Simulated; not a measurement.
Reactions of C$_{2}$H$_{7}$GaOZn (`CO[CH2][GaH][ZnH]`).

Isolated molecules relaxed with PBE0-D4/def2-TZVP; ΔE leaves out vibrations. CCSD(T)/CBS adds triple-zeta CCSD(T) − MP2 to the extrapolated MP2 energy (def2 sets, frozen cores). This one scheme is used for every species. DFT in def2-TZVPP. For Ga outer-core shells are correlated without core-valence functions, which leaves a few kJ/mol of doubt a bond. Scalar relativity is left out up to krypton. One conformer a species, not always the lowest.

```json
{"reaction": "`CO[CH2][GaH][ZnH]` + `OCF` → `FC[O][ZnH]` + `CO[CH2][GaH2]`", "CCSD(T)/CBS(def2) (kJ/mol)": "-20"}
{"reaction": "`CO[CH2][GaH][ZnH]` + CH₃NH₂ → `C[NH][ZnH]` + `CO[CH2][GaH2]`", "CCSD(T)/CBS(def2) (kJ/mol)": "33"}
{"reaction": "`CO[CH2][GaH][ZnH]` + `OC(F)F` → `FC(F)[O][ZnH]` + `CO[CH2][GaH2]`", "CCSD(T)/CBS(def2) (kJ/mol)": "-31"}
{"reaction": "`CO[CH2][GaH][ZnH]` + `CCCl` → `C[CH](Cl)[ZnH]` + `CO[CH2][GaH2]`", "CCSD(T)/CBS(def2) (kJ/mol)": "?"}
{"reaction": "`CO[CH2][GaH][ZnH]` + ethane → `CO[CH2][GaH2]` + `C[CH2][ZnH]`", "CCSD(T)/CBS(def2) (kJ/mol)": "80"}
```

Task: Fill in the missing values. (An estimate is asked.)

Result: The calculation gave: `CO[CH2][GaH][ZnH]` + `CCCl` → `C[CH](Cl)[ZnH]` + `CO[CH2][GaH2]`: +73.4 kJ/mol.

Largest T1 diagnostic: 0.016, for `FC[O][ZnH]`.

Wall times of runs on species here (6 to 12 atoms): PBE0-D4/def2-TZVPP single point (12 runs), 0.65 to 4.7 s each on 2 to 4 threads, plus one NVIDIA H100 GPU for one of the runs; PBE0-D4/def2-TZVP vibrational analysis (9 runs), 20 s to 2.5 min each on 2 to 4 threads. They ran on various AMD EPYC, Arm Neoverse and Intel Xeon processors (where recorded). Some hosts and some GPUs were shared with other jobs. The program was a development build.
